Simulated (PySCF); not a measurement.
The PySCF input:
```python
from pyscf import gto, scf, dft

mol = gto.M(
    atom='''
Se    0.000000    0.000000    0.000000
''',
    basis='def2-svpd',
    charge=1,
    spin=3,
    verbose=4,
)

mf = dft.UKS(mol)
mf.xc = 'wb97x'
mf = mf.density_fit(auxbasis='def2-universal-jkfit')
mf.kernel()
```

Q: What does this run give for the number of basis functions, total energy, <S^2>, HOMO energy?

A: 
```yaml
number_of_basis_functions: 41
total_energy: -2400.8670 Eh
"<S^2>": 3.750
HOMO energy: -20.18 eV
```

These values belong to the state on which the SCF converged, which isn't shown to be the lowest.
